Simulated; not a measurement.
Consider the formal exchange of groups at a B–Ge bond: `[BH2][GeH]([F])[GaH2]` + `B/C=C/CF` → `B/C=C(/B)CF` + `[F][GeH2][GaH2]`.

Program: an electronic-structure code. Geometries: PBE0-D4/def2-TZVP. ΔE: electronic, gas phase. CCSD(T)/CBS adds triple-zeta CCSD(T) − MP2 to the extrapolated MP2 energy (def2 sets, frozen cores). Double bonds are as drawn, so ΔE can hold a change between cis and trans. DFT in def2-TZVPP. For Ga, Ge outer-core shells are correlated without core-valence functions, which leaves a few kJ/mol of doubt a bond. Scalar relativity is left out up to krypton. Each species was taken in one conformer, which may not be the lowest. Close contacts that the SMILES don't draw, and that count in the energies: F···B 1.81 Å in `B/C=C(/B)CF`.

`[BH2][GeH]([F])[GaH2]`:

```xyz
9

B    -1.376   -1.319   -0.056
Ge   -0.274    0.216    0.704
F     0.488   -0.266    2.218
Ga    1.521    0.995   -0.793
H    -2.064   -1.110   -1.010
H    -1.290   -2.426    0.378
H    -1.157    1.426    1.097
H     1.131    1.638   -2.172
H     3.021    0.846   -0.365
```

`B/C=C/CF`:

```xyz
11

B     1.947   -0.408   -0.787
C     0.484   -0.587   -0.380
C    -0.175    0.417    0.216
C    -1.586    0.396    0.665
F    -2.204   -0.803    0.409
H     2.486    0.639   -0.561
H     2.567   -1.281   -1.321
H    -0.065   -1.509   -0.554
H     0.340    1.359    0.408
H    -2.153    1.190    0.161
H    -1.640    0.587    1.745
```

`B/C=C(/B)CF`:

```xyz
13

B     0.431    0.790   -1.712
C     0.951    0.423   -0.293
C     0.093   -0.182    0.561
B     0.464   -0.598    1.977
C    -1.259   -0.401   -0.027
F    -1.215    0.121   -1.369
H     0.162    1.936   -1.947
H     0.761    0.104   -2.641
H     1.963    0.624    0.050
H    -0.325   -1.133    2.705
H     1.573   -0.382    2.367
H    -2.060    0.149    0.469
H    -1.537   -1.451   -0.137
```

`[F][GeH2][GaH2]`:

Cartesian coordinates in Å:
```
F 1.374 0.988 1.479
Ge 0.560 0.835 -0.068
Ga -0.843 -1.177 -0.022
H -0.212 2.162 -0.235
H 1.701 0.808 -1.109
H -0.895 -2.083 1.254
H -1.685 -1.533 -1.299
```

```csv
species,r2SCAN-D4 energy (Eh)
`[BH2][GeH]([F])[GaH2]`,-4129.51893
`B/C=C/CF`,-242.53577
`B/C=C(/B)CF`,-267.96248
`[F][GeH2][GaH2]`,-4104.10656
```

Work out ΔE.

ΔE = (-267.96248) + (-4104.10656) − (-4129.51893) − (-242.53577) = -0.01434 Eh = -37.6 kJ/mol. CCSD(T)/CBS gives -27.8 kJ/mol.

Largest T1 diagnostic among the species: 0.014.

In def2-TZVPP, CCSD(T) changes the Hartree–Fock value by −18.1 kJ/mol (the triples alone add −4.5 kJ/mol) and MP2 changes it by −22.5 kJ/mol. The D4 term adds −4.4 kJ/mol with B3LYP and −2.2 kJ/mol with PBE0; it sums over pairs of atoms, weighted by their polarisabilities, and B3LYP, whose exchange is more repulsive, gets the larger term.

B3LYP here is the variant with VWN-RPA as its local correlation; programs differ in this.

Wall-clock times of runs on species here (7 to 13 atoms): PBE0-D4/def2-TZVPP single point (4 runs), 1.1 to 3.7 s each on 2 to 4 threads; r2SCAN-D4/def2-TZVPP single point (4 runs), 1.4 to 6 s each on 2 to 4 threads; PBE0-D4/def2-TZVP relaxation (4 runs), 17 to 37 s each on 2 to 4 threads; PBE0-D4/def2-TZVP vibrational analysis (2 runs), 43 to 79 s each on 2 to 4 threads; CCSD(T)/def2-TZVPP single point (4 runs), 3.3 s to 5.2 min each on 2 to 4 threads, plus one NVIDIA H100 GPU for one of the runs. They ran on various AMD EPYC and Arm Neoverse processors. The hosts and some GPUs were shared, and the program was a development build.
